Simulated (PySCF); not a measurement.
**What binds to sulfur trioxide, and how strongly**

Gas-phase complexes of sulfur trioxide, each in one structure from a short search with a few starts, optimised by PBE0-D3(BJ)/def2-SVPD or PBE0-D3(BJ)/def2-TZVPD; other ways of binding may lie lower. Energies in kcal/mol, wB97M-D3(BJ)/def2-TZVPD, counterpoise-corrected (PySCF): interaction is complex less parts frozen as they stand in it, binding adds what it costs to deform them. Contacts are written partner···sulfur trioxide; electrostatic, Pauli and orbital are terms of the uncorrected same energy, whose rest is dispersion or correlation.

1 other partner is left out, for which the search missed the form known or expected to bind best.

Frequency runs check only 7 of the 8 structures; an imaginary mode is left, so that the point isn't a minimum, in the complex with ammonia (97i cm⁻¹). 1 further partner within 0.25 kcal/mol of a listed one is not ranked.

Problem. Order these partners of sulfur trioxide by binding energy, strongest first: hydrogen sulfide, fluoride, cyanide, dinitrogen, ammonia, phosphine, water, bromide.

Solution. fluoride (-88.0), cyanide (-64.5), bromide (-39.0), ammonia (-22.6), water (-10.4), phosphine (-8.8), hydrogen sulfide (-7.6), dinitrogen (-2.4).
| partner | contact | distance (Å) | binding | interaction | electrostatic | Pauli | orbital |
| --- | --- | --- | --- | --- | --- | --- | --- |
| fluoride | F···S | 1.63 | -88.0 | -107.7 | -219.9 | 306.0 | -193.1 |
| cyanide | C···S | 1.81 | -64.5 | -86.2 | -199.7 | 311.9 | -197.1 |
| bromide | Br···S | 2.41 | -39.0 | -57.6 | -87.4 | 122.4 | -91.1 |
| ammonia | N···S | 2.04 | -22.6 | -30.4 | -87.4 | 132.4 | -73.0 |
| water | O···S | 2.31 | -10.4 | -12.1 | -30.2 | 38.8 | -19.1 |
| phosphine | P···S | 2.42 | -8.8 | -19.8 | -63.2 | 110.1 | -64.3 |
| hydrogen sulfide | S···S | 2.68 | -7.6 | -10.6 | -28.1 | 43.4 | -23.8 |
| dinitrogen | N···S | 2.83 | -2.4 | -2.4 | -4.1 | 5.5 | -2.6 |

Run times: 16 timed runs behind this (inputs of 5 to 8 atoms) needed 28 s to 10 min of wall time each (median 77 s), on one thread of various AMD EPYC, Arm Neoverse and Intel Xeon processors. The hosts were shared with other jobs, which can slow a run.
